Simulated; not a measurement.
All-electron atom: the livermorium ion Lv7+ in [Hg] 5f14 6p5 6d10 (not the ground configuration). Calculated with a radial shooting solver on a logarithmic mesh with Libxc functionals: scalar-relativistic Kohn-Sham, PBEsol, spin-polarised, spherical densities, finite nucleus; open shells are filled with parallel spins first (spin-orbit coupling, left out, can overturn this in heavy ions); Fermi nuclear charge, rms radius 6.12 fm (estimated from 0.836 A^(1/3) + 0.57 fm).

Unscreened Slater integrals over Kohn-Sham orbitals (eV). They are taken over the spin-up orbitals.

F0(6d,6d): 18.743
F2(6d,6d): 10.251
F4(6d,6d): 7.0351
F0(6d,6p): 20.646
F2(6d,6p): 10.699
G1(6d,6p): 12.362
G3(6d,6p): 7.9051
F0(6d,5f): 22.882
F2(6d,5f): 7.4949
F4(6d,5f): 3.8659
G1(6d,5f): 2.3277
G3(6d,5f): 2.2477
G5(6d,5f): 1.8695
F0(6p,6p): 23.631
F2(6p,6p): 13.011
F0(6p,5f): 27.635
F2(6p,5f): 11.208
G2(6p,5f): 4.9053
G4(6p,5f): 4.0487
F0(5f,5f): 38.400
F2(5f,5f): 19.718
F4(5f,5f): 13.246
F6(5f,5f): 9.8915

Derived for the open shells (J is the average intra-shell exchange parameter used in DFT+U). 6p: J = F2/5 = 2.602 eV.

Run time: the calculation behind this took 0.33 s of wall time on one thread (processor not recorded).
